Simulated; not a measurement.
Reaction (cleavage of the Si–Si bond): `C[SiH](N)[SiH2]O` + `[SH][GeH3]` → `O[SiH2][S][GeH3]` + `C[SiH2]N`

Program: an electronic-structure code. Geometries: PBE0-D4/def2-TZVP. ΔE: electronic, gas phase. CCSD(T)/CBS is the MP2 limit (def2-TZVPP, def2-QZVPP) plus CCSD(T) − MP2 in def2-TZVPP, frozen cores. Functionals use def2-TZVPP. B3LYP here is the variant with VWN-RPA as its local correlation; programs differ in this. For Ge outer-core shells are correlated without core-valence functions, which leaves a few kJ/mol of doubt a bond. Scalar relativity is left out up to krypton. Each species was taken in one conformer, which may not be the lowest.

```tsv
level	ΔE (kcal/mol)	difference from CCSD(T)/CBS
PBE-D4	-16.9	4.1
r2SCAN-D4	-19.7	1.3
PBE0-D4	-18.4	2.6
B3LYP-D4	-19.2	1.8
B2PLYP	-20.7	0.3
PBE	-17.1	3.9
r2SCAN	-19.8	1.2
PBE0	-18.6	2.4
B3LYP	-19.5	1.5
HF/def2-TZVPP	-23.3	-2.3
MP2/def2-TZVPP	-22.7	-1.7
CCSD(T)/def2-TZVPP	-20.1	0.9
HF/def2-QZVPP	-23.5	-2.5
MP2/def2-QZVPP	-23.2	-2.2
SCS-MP2/def2-QZVPP	-22.8	-1.8
CCSD/CBS(def2)	-21.2	-0.2
CCSD(T)/CBS	-21.0	0
```

Largest T1 diagnostic among the species: 0.012.

From PBE to PBE0 (25 % exact exchange), in def2-TZVPP and without D4, ΔE moves by −1.5 kcal/mol.

CCSD(T)/CBS has its own doubt, a few kJ/mol and more with outer-core shells, so smaller differences from it don't rank the levels.

Wall-clock times of runs on species here (6 to 14 atoms): PBE-D4/def2-TZVPP single point (4 runs), 1 to 2.6 s each; PBE0-D4/def2-TZVP vibrational analysis (3 runs), 33 s to 2.8 min each. They ran on 2 to 4 threads of AMD EPYC 9R45 or Intel Xeon Platinum 8488C (where recorded). Some hosts were shared, and the program was a development build.
